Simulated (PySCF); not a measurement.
In2(mu-F)2(Me)4 (C₄H₁₂F₂In₂), SMILES [CH3][In]([CH3])[F].[CH3][In]([CH3])[F] (of the two monomers; the molecule is their bridged dimer), neutral, multiplicity 1.

The structure is a stationary point at PBE0-D3(BJ)/def2-SVP. The isomer is the one that the SMILES or the coordinates give; other isomers of the formula were not compared. The def2 effective core potentials stand for the cores of In; spin–orbit coupling is left out.

The numbers are results of TDA-LC-ωPBE/def2-SVP in PySCF, not measurements.

Vertical excitations. Gas-phase values at a fixed geometry.

```csv
state,energy (eV),λ (nm),f,main pairs
S1,7.05,176,0.000,"HOMO→LUMO 70 %, HOMO−1→LUMO+3 27 %"
S2,7.14,174,0.000,"HOMO−1→LUMO 61 %, HOMO→LUMO+3 36 %"
S3,7.68,161,0.000,"HOMO→LUMO+2 51 %, HOMO−1→LUMO+1 35 %, HOMO−1→LUMO+4 8 %"
S4,7.82,158,0.907,"HOMO−1→LUMO+2 45 %, HOMO→LUMO+1 33 %, HOMO→LUMO+4 16 %"
S5,8.23,151,0.441,"HOMO→LUMO+4 57 %, HOMO→LUMO+1 30 %"
S6,8.46,147,0.000,"HOMO−1→LUMO+4 61 %, HOMO−1→LUMO+1 23 %"
S7,8.50,146,0.000,HOMO−2→LUMO 82 %
S8,8.66,143,0.189,"HOMO−2→LUMO+1 54 %, HOMO−1→LUMO+5 15 %, HOMO−3→LUMO+2 15 %"
S9,8.85,140,0.000,"HOMO−2→LUMO+2 40 %, HOMO−3→LUMO+1 27 %, HOMO→LUMO+5 19 %"
S10,9.26,134,0.288,"HOMO−3→LUMO 50 %, HOMO−2→LUMO+3 44 %"
T1,6.14,202,0,"HOMO→LUMO+1 51 %, HOMO−1→LUMO+2 33 %"
T2,6.16,201,0,"HOMO−1→LUMO+1 47 %, HOMO→LUMO+2 37 %"
T3,6.72,185,0,"HOMO→LUMO 66 %, HOMO−1→LUMO+3 29 %"
T4,6.79,183,0,"HOMO−1→LUMO 59 %, HOMO→LUMO+3 36 %"
```
Triplets are in the Tamm–Dancoff approximation.
Roots above 9.0 eV, the ΔSCF ionisation energy, lie in the ionisation continuum and depend on the basis.
